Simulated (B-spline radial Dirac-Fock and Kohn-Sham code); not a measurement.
These are calculated numbers from an atomic code on a B-spline grid; the model is Dirac-Fock (average of configuration) total-energy differences with a finite nucleus, the Breit interaction including its frequency dependence, and self-energy and vacuum-polarisation corrections. Free neutral atoms.

Question: Order these X-ray lines by photon energy, lowest first.
A. Np Lγ4
B. Es Lγ6
C. Np Lβ3
D. Np Lγ1
E. Pm Kβ3
F. Nd Kα2

Answer: C (17990.8 eV), D (20780.5 eV), A (22216.4 eV), B (25716.9 eV), F (36844.9 eV), E (43709.1 eV).
